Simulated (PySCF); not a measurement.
Isomers of C10H11N, from PySCF 2.14.0, PBE0-D3(BJ)/def2-SVP geometry optimisation, gas phase. One conformer each, no zero-point energy, no frequencies.

Problem. Which isomer lies lowest at this level?
A. `C#CC1=CC=C(N(C)C)C=C1`: A = 3486, B = 578.9, C = 499.6 MHz, dipole 3.62 D
B. `[CH3:1][CH:2]([CH3:3])[c:4]1[cH:5][cH:6][c:7]([C:8]#[N:9])[cH:10][cH:11]1` with C1–C2–C4–C5 -63° (4-isopropylbenzonitrile): A = 3292, B = 546.8, C = 521.8 MHz, dipole 5.21 D
C. `[CH3:1]/[N:2]=[CH:3]/[C@:4]12[C@H:5]3[C@@H:6]4[C@@H:7]5[C@H:8]3[C@H:9]1[C@@H:10]5[C@H:11]24` with N2–C3–C4–C5 -1°: A = 3159, B = 785.2, C = 775.6 MHz, dipole 1.17 D

Solution. B. That is `CC(C)c1ccc(C#N)cc1` (4-isopropylbenzonitrile), 43.0 kcal/mol below the next.

```tsv
SMILES	mapped SMILES	E (Eh)	relative (kcal/mol)	relative (kJ/mol)	dipole (D)
CC(C)c1ccc(C#N)cc1	[CH3:1][CH:2]([CH3:3])[c:4]1[cH:5][cH:6][c:7]([C:8]#[N:9])[cH:10][cH:11]1	-441.60757	0.0	0.0	5.21
C#Cc1ccc(N(C)C)cc1	[CH:1]#[C:2][c:3]1[cH:4][cH:5][c:6]([N:7]([CH3:8])[CH3:9])[cH:10][cH:11]1	-441.53912	43.0	179.7	3.62
C/N=C/[C@]12[C@H]3[C@@H]4C5[C@H]3[C@H]1[C@@H]5[C@@H]42	[CH3:1]/[N:2]=[CH:3]/[C@:4]12[C@H:5]3[C@@H:6]4[C@@H:7]5[C@H:8]3[C@H:9]1[C@@H:10]5[C@H:11]24	-441.42323	115.7	484.0	1.17
```

As drawn, the lowest has an aromatic ring and a C≡N group, which the highest lacks; the highest has a four-membered ring, a C=N bond and a quaternary carbon, which the lowest lacks.

Timing: 3 timed runs behind this (PBE0-D3(BJ)/def2-SVP geometry optimisation; inputs of 22 atoms) took 1.7 to 3.5 min of wall time each, on one thread of Arm Neoverse V2 (where recorded). Some hosts were shared, so the times are rough.
